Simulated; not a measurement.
The numbers below are computed, except where a source is named.
Exchange energies: the exact (Fock) value of the Kohn-Sham orbitals and density-functional approximations, as 100 (|E| - |E exact|)/|E exact|, negative where the magnitude is too small. Species: Rg [Rn] 5f14 6d10 7s1; Eu51+ [Ne] 3s2; Li+ [He]. Level of theory: non-relativistic Kohn-Sham, exchange-only LDA, spin-polarised, spherical densities, point nucleus (a radial shooting solver on a logarithmic mesh with Libxc functionals). Every spin shell is full or empty, so the densities are truly spherical. Functionals are evaluated on that one density, not self-consistently.

functional,Rg,Eu51+,Li+
exact (hartree),-586.687,-110.962,-1.61473
LDA,-3.29,-7.58,-13.89
PBE,-0.35,-0.59,-1.35
PBEsol,-1.59,-3.36,-5.77
OPTX,+2.25,+0.22,-0.08
EV93,-0.61,+0.95,+4.65
TPSS,-0.52,+0.04,+0.36
revTPSS,-0.89,-0.75,+0.31
SCAN,-0.05,+0.15,+0.38
r2SCAN,-0.27,-0.18,+0.38
Tao-Mo,-0.84,-0.44,+0.51

Run times: 3 timed runs behind this needed 0.06 to 0.39 s of wall time each, on one thread (processor not recorded).
